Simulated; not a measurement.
A basis-limit estimate, worked out

An elementary step of CH₇FSi₂, closed shell (CH₇FSi₂ ([CH3][SiH2][SiH2][F]) → CH₅FSi ([CH3][SiH2][F]) + SiH₂; bonds formed: Si1–F3; bonds broken: Si1–Si2, Si2–F3). “Start” is the structure reached by relaxing down from the saddle towards the reactants; PBE0-D4/def2-TZVP structures. The saddle:

```xyz
11
angstrom
Si -0.5821 -0.6707 -0.1870
Si 1.0873 0.8690 -1.2888
F 1.1043 -0.9423 -0.8536
H 2.3944 1.2705 -0.6660
H 1.4770 0.7638 -2.7349
H -0.6198 -2.1310 0.1216
H -1.6444 -0.4591 -1.2005
C -0.7797 0.2022 1.4467
H 0.1683 0.1977 1.9915
H -1.0933 1.2375 1.3152
H -1.5120 -0.3376 2.0557
```

Basis: def2-TZVPP and def2-QZVPP; cores frozen in the correlated methods.

Energies in eV:

| quantity | saddle | start |
| --- | --- | --- |
| Hartree–Fock, triple zeta (X = 3) | -19573.09647 | -19575.81475 |
| Hartree–Fock, quadruple zeta (X = 4) | -19573.78548 | -19576.49879 |
| MP2 correlation, X = 3 | -18.87888 | -18.48461 |
| MP2 correlation, X = 4 | -20.36497 | -19.97280 |
| CCSD(T) correlation, X = 3 | -20.96104 | -20.53938 |

**Question.** Work out the barrier at the basis limit: extrapolate Hartree–Fock as E(X) = E∞ + A exp(−7.88 √X) and the MP2 correlation as E(X) = E∞ + B X^−2.97 (the exponents that Neese and Valeev fitted for def2-TZVPP and QZVPP), then add CCSD(T) − MP2 in triple zeta.

**Answer.** Each step is linear, so take the differences first (saddle − start): Hartree–Fock 2.71828 (X = 3) and 2.71331 (X = 4); MP2 correlation -0.39427 and -0.39217; CCSD(T) correlation -0.42166.
Two points give E∞ = E(4) + w [E(4) − E(3)], with w = 1/(exp(7.88 (2 − √3)) − 1) = 0.1377 for Hartree–Fock and w = 1/((4/3)^2.97 − 1) = 0.7407 for the correlation.
Hartree–Fock: 2.71331 + 0.1377 × (-0.00497) = 2.7126 eV.
MP2 correlation: -0.39217 + 0.7407 × 0.00210 = -0.3906 eV.
CCSD(T) − MP2: -0.42166 − (-0.39427) = -0.0274 eV.
Sum: 2.7126 + (-0.3906) + (-0.0274) = 2.2946 eV, or 52.91 kcal/mol. Plain CCSD(T) in triple zeta gives 2.2966 eV, so the larger basis shifts the result by -0.0020 eV.

The T1 diagnostic stays at or below 0.013.

Losses and insertions of silylenes and their heavier kin drive the gas-phase chemistry of silicon and germanium vapour deposition.

Labels in which every atom is bracketed show which atoms are joined, not bond orders.

For scale, one of the runs: CCSD(T)/def2-TZVPP, 244 basis functions, launched by `dft run in.yaml --threads 4 --pin off --events-out ev --progress --plain --max-ram 9574MiB`. Time: 82 s of wall clock on 4 CPU threads of an Arm Neoverse V2; the host was shared. Peak host memory: 4.6 GiB.
